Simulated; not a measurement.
Results of a calculation; reference values are marked as such.
Isoelectronic series with 69 electrons, each ion in its NIST ground configuration. Code: a radial shooting solver on a logarithmic mesh with Libxc functionals. Model: scalar-relativistic Kohn-Sham, BLYP, spin-polarised, spherical densities, point nucleus; open shells are filled with parallel spins first (spin-orbit coupling, left out, can overturn this in heavy ions). Total energies (hartree) and mean radii <r> (bohr):

ion    configuration  E (hartree)  4f down   4f up
Tm     [Xe] 4f13 6s2  -13568.3529   0.8191  0.8073
Ir8+   [Xe] 4f14 5d1  -17812.9800   0.5283  0.5291
At16+  [Xe] 4f14 5d1  -22785.7705   0.4103  0.4106
Np24+  [Xe] 4f14 5d1  -28551.6076   0.3402  0.3404
Md32+  [Xe] 4f14 5d1  -35208.3269   0.2922  0.2923
Mt40+  [Xe] 4f14 5d1  -42907.4143   0.2566  0.2567

Cost: 6 timed runs behind this took 0.33 to 0.81 s of wall time each (median 0.33 s), on one thread (processor not recorded).
